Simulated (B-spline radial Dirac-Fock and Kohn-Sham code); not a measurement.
# Mt 7s: cross section and angular parameters

System: the Mt atom, [Rn] 5f14 6d7 7s2 (predicted ground configuration); threshold 10.31 eV (orbital energy of the model). Calculated with a radial B-spline solver, using Dirac-Hartree-Slater photoionisation with a Latter tail; cross sections with all multipoles, angular parameters from the dipole term and its interference with E2.

```tsv
hν (eV)	σ (kb)	β	γ
60	113	-0.242	0.109
75.4	66.3	-0.459	0.068
80	58.0	-0.502	0.057
80.8	56.7	-0.509	0.055
122	23.8	-0.682	-0.013
138	18.8	-0.697	-0.028
265	5.76	-0.521	-0.028
281	5.22	-0.486	-0.019
400	2.93	-0.227	0.075
908	0.828	0.440	0.464
1070	0.646	0.560	0.550
1470	0.399	0.772	0.707
2060	0.237	0.961	0.831
2150	0.221	0.983	0.842
2380	?	?	?
2440	0.182	1.045	0.870
2740	0.152	1.098	0.888
2820	0.145	1.111	0.891
2920	0.137	1.126	0.894
3620	0.0974	1.213	0.895
4000	0.0828	1.249	0.882
4560	0.0667	1.292	0.852
5414.7	0.0500	1.342	0.788
6000	0.0420	1.370	0.738
6010	0.0419	1.370	0.737
8047.8	0.0256	1.443	0.561
9251.7	0.0202	1.475	0.461
9470	0.0194	1.480	0.444
11300	0.0143	1.516	0.305
13400	0.0105	1.547	0.168
```

Task: Give the values at 2380 eV.

Result: σ = 0.189 kb, β = 1.033, γ = 0.865.
